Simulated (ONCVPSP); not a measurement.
# Pseudopotential generation for Ta (Z = 73): ONCV, Wu-Cohen, scalar-relativistic.

ONCVPSP 4.0.1 was run on this input:

```
# ATOM AND REFERENCE CONFIGURATION
# atsym  z   nc   nv     iexc    psfile
  Ta 73.00   12    2  -118130      upf
#
#   n    l    f
    1    0    2.00
    2    0    2.00
    2    1    6.00
    3    0    2.00
    3    1    6.00
    3    2   10.00
    4    0    2.00
    4    1    6.00
    4    2   10.00
    4    3   14.00
    5    0    2.00
    5    1    6.00
    5    2    3.00
    6    0    2.00
#
# PSEUDOPOTENTIAL AND OPTIMIZATION
# lmax
    2
#
#   l,   rc,      ep,       ncon, nbas, qcut
    0    2.35    0.00    4    8    3.20
    1    2.10    0.16    3    6    3.10
    2    2.25    0.00    4    8    6.20
#
# LOCAL POTENTIAL
# lloc, lpopt,  rc(5),   dvloc0
    4    5    1.60    0.00
#
# VANDERBILT-KLEINMAN-BYLANDER PROJECTORs
# l, nproj, debl
    0    2    0.30
    1    3    3.70
    2    2    3.00
#
# MODEL CORE CHARGE
# icmod, fcfact, rcfact
    3    5.75    1.55
#
# LOG DERIVATIVE ANALYSIS
# epsh1, epsh2, depsh
   -2.00    5.00    0.02
#
# OUTPUT GRID
# rlmax, drl
    6.00    0.01
#
# TEST CONFIGURATIONS
# ncnf
    4
# nvcnf
#   n    l    f
    2
    5    2    3.00
    6    0    1.00
#
    2
    5    2    3.00
    6    0    0.00
#
    2
    5    2    2.00
    6    0    0.00
#
    2
    5    2    2.00
    6    0    2.00
#
```

Command:

```bash
oncvpsp.x < Ta.dat > Ta.out
```

Resulting log (shortened: citation, most of the input echo, consistency checks and plot data are left out):

```
ONCVPSP  (Optimized Norm-Conservinng Vanderbilt PSeudopotential)
scalar-relativistic version 4.0.1

#   n    l    f        energy (Ha)
    1    0    2.00    -2.4756571E+03
    2    0    2.00    -4.2533457E+02
    2    1    6.00    -3.7275485E+02
    3    0    2.00    -9.7430040E+01
    3    1    6.00    -8.1793052E+01
    3    2   10.00    -6.3541536E+01
    4    0    2.00    -1.9857041E+01
    4    1    6.00    -1.4727468E+01
    4    2   10.00    -8.1620512E+00
    4    3   14.00    -9.0776164E-01
    5    0    2.00    -2.6829326E+00
    5    1    6.00    -1.4477297E+00
    5    2    3.00    -1.3304520E-01
    6    0    2.00    -2.0152224E-01

Reference configufation results
  iterations    32
  all-electron total energy (Ha)   -1.56034363D+04

Begin loop to  construct optimized pseudo wave functions
and semi-local pseudopoentials for all angular momenta

   Wellstate for l =  0  n =  7
     eigenvalue =   0.0985
     asymptotic potential =   0.5985
     half-point radius = 11.7873

Calculating optimized projector #   1

 for l=   0

    Fraction of norm inside rc  0.208682
    Optimizing pswf for qcut=   3.20 a_B^-1,  ecut=   5.13 Ha
    Residual kinetic energy error=  2.57D-04 Ha
 ERROR pspot:  first pseudo wave function has node,          program will stop
 ERROR pspot: try changing psp parameters for this l
```

The run stopped because the optimised pseudo-wave of the first projector has a node, so the radial equation cannot be inverted for a potential.

The run took about 0.44 s on one core of a shared server CPU.
